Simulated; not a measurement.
Species: Lr+. Configuration: [Rn] 5f14 7s1.75 7p0.25 (fractional occupations, a model configuration).

Method: Dirac Kohn-Sham, BLYP, spin-unpolarised, spherical densities, finite nucleus; open shells fill j = l - 1/2 first; Fermi nuclear charge, rms radius 5.95 fm (estimated from 0.836 A^(1/3) + 0.57 fm); computed with a radial shooting solver on a logarithmic mesh with Libxc functionals.

Energy parts (eV):
| part | energy |
|---|---|
| total | -1026625.67 |
| kinetic | 1351164.72 |
| electron-nucleus | -2737079.93 |
| Hartree | 375499.31 |
| exchange-correlation | -16209.78 |

Orbitals (lengths in bohr, moments of r in powers of bohr):
orbital,occ.,eigenvalue (eV),<r^2>,<1/r>
1s1/2,2,-153270.6,0.0001871,152.6
2s1/2,2,-29948.91,0.002700,39.72
2p1/2,2,-29052.61,0.001800,39.88
2p3/2,4,-22221.04,0.002952,26.01
3s1/2,2,-7826.184,0.01760,14.21
3p1/2,2,-7402.091,0.01557,14.16
3p3/2,4,-5782.358,0.02156,10.47
3d3/2,4,-5115.895,0.01594,10.38
3d5/2,6,-4812.300,0.01750,9.735
4s1/2,2,-2124.025,0.07985,6.092
4p1/2,2,-1923.508,0.07835,5.993
4p3/2,4,-1478.022,0.1035,4.732
4d3/2,4,-1162.545,0.1000,4.561
4d5/2,6,-1084.930,0.1075,4.334
4f5/2,6,-669.1870,0.09572,4.103
4f7/2,8,-647.2499,0.09913,4.018
5s1/2,2,-502.5646,0.3215,2.782
5p1/2,2,-417.8302,0.3399,2.672
5p3/2,4,-299.3546,0.4499,2.183
5d3/2,4,-175.5617,0.5358,1.965
5d5/2,6,-158.2272,0.5803,1.871
6s1/2,2,-78.1995,1.547,1.155
6p1/2,2,-52.3350,1.909,1.030
6p3/2,4,-33.8823,2.838,0.8148
5f5/2,6,-20.9844,1.159,1.367
5f7/2,8,-18.3294,1.252,1.322
7s1/2,1.75,-11.5917,11.32,0.3959
7p1/2,0.25,-7.2832,17.43,0.3168
7p3/2,0,-5.7137,24.72,0.2641

The highest occupied level is 7p1/2 at -7.283 eV. Summed over all electrons, <r^2> = 71.64 bohr^2, which gives a Langevin (diamagnetic) susceptibility term of -56.7 x 10^-6 cm^3/mol. The electron density at the nucleus is 1.575e+07 e/bohr^3. The density falls to 0.001 e/bohr^3 at r = 4.62 bohr.

Timing: the run behind this needed 0.19 s (wall time) on one thread (processor not recorded).
